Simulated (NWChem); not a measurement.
System: GaH₃OF₂; SMILES of its parts O.[F][GaH][F]

NWChem input:

```
start job
memory heap 200 mb stack 900 mb global 1100 mb
geometry units angstroms noautosym nocenter noautoz
  Ga    -0.290103     0.000404    -0.336989
  H     -0.776962     0.001204    -1.810758
  F     -0.309166    -1.460693     0.678779
  F     -0.304354     1.461563     0.678770
  O      1.821578    -0.003104    -0.097613
  H      1.861230    -0.782432     0.492736
  H      1.863845     0.776031     0.492735
end
basis spherical
  Ga library def2-svp
  H library def2-svp
  F library def2-svp
  O library def2-svp
end
dft
  xc hfexch
  iterations 150
end
property
  efieldgrad
end
task dft property
```

Coordinates come from a B3LYP/6-31G* (spherical d) optimisation.

Vzz is the largest principal value of the second derivative of the potential at the nucleus (NWChem prints the opposite sign); η is the asymmetry. Non-relativistic.

Atoms are numbered as in the input.

Task: Predict the main results of this run. (Hartree-Fock/def2-SVP.) Quantities: Vzz Ga1 (a.u.); η Ga1; Vzz O5 (a.u.); η O5.

Result: 
```json
{
 "Vzz Ga1 (a.u.)": "1.819",
 "η Ga1": "0.90",
 "Vzz O5 (a.u.)": "-1.477",
 "η O5": "0.88"
}
```
